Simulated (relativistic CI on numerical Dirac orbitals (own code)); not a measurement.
# Radial parameters of Ra XLVIII

Method of calculation: Dirac-Coulomb-Breit CI, separate exchange-only KLI orbitals for each configuration, model QED, unscaled Slater integrals (own radial code, finite nucleus).

Slater integrals F^k, G^k are unscaled and averaged over j, outside the closed core [Ar] 3d10; ζ comes from projecting the Hamiltonian with its Breit term on Σ l·s of the shell.

- 4s²4p⁶4d⁵: F^2(4d,4d) = 302200, F^4(4d,4d) = 205900, ζ(4d) = 146880 cm⁻¹; <r>(4d) = 0.3304, <r^2>(4d) = 0.1249 (bohr units).
- 4s²4p⁶4d⁴4f: F^2(4d,4d) = 302030, F^4(4d,4d) = 205780, ζ(4d) = 146730, F^2(4d,4f) = 305310, F^4(4d,4f) = 198090, G^1(4d,4f) = 300540, G^3(4d,4f) = 211320, G^5(4d,4f) = 156540, ζ(4f) = 29542 cm⁻¹; <r>(4d) = 0.3307, <r^2>(4d) = 0.1251, <r>(4f) = 0.3049, <r^2>(4f) = 0.105 (bohr units).
- 4s²4p⁵4d⁶: ζ(4p) = 1.209e+06, F^2(4d,4d) = 302130, F^4(4d,4d) = 205850, F^2(4p,4d) = 302160, G^1(4p,4d) = 372570, G^3(4p,4d) = 239010, ζ(4d) = 146430 cm⁻¹; <r>(4p) = 0.3302, <r^2>(4p) = 0.1237, <r>(4d) = 0.3305, <r^2>(4d) = 0.125 (bohr units).

(1) Give the Racah parameters of the d shell in 4s²4p⁶4d⁵.

Averages of the first 9 configurations, taken without configuration mixing, which lowers the lowest level and can move excited configurations by several eV; other configurations of the list can lie among them:

| Configuration | Parity | States | Average energy above the lowest level (eV) |
| --- | --- | --- | --- |
| 4s²4p⁶4d⁵ | even | 252 | 94.3 |
| 4s²4p⁶4d⁴4f | odd | 2940 | 382.4 |
| 4s²4p⁵4d⁶ | odd | 1260 | 426.0 |
| 4s4p⁶4d⁵4f | odd | 7056 | 1015.3 |
| 4p⁶4d⁷ | even | 120 | 1371.4 |
| 4p⁵4d⁸ | odd | 270 | 1699.1 |
| 4s²4p⁶4d³5s² | even | 120 | 1641.5 |
| 4s²4p⁶4d²4f5s² | odd | 630 | 1928.2 |
| 4s4p⁶4d³4f5s² | odd | 3360 | 2562.1 |

Results:

(1) B = F²/49 − 5F⁴/441 = 3833 cm⁻¹ and C = 35F⁴/441 = 16341 cm⁻¹.

Cost: the calculation behind this took 1 s of wall time on one thread of Arm Neoverse V2. The host was shared with other jobs, which can slow a run.
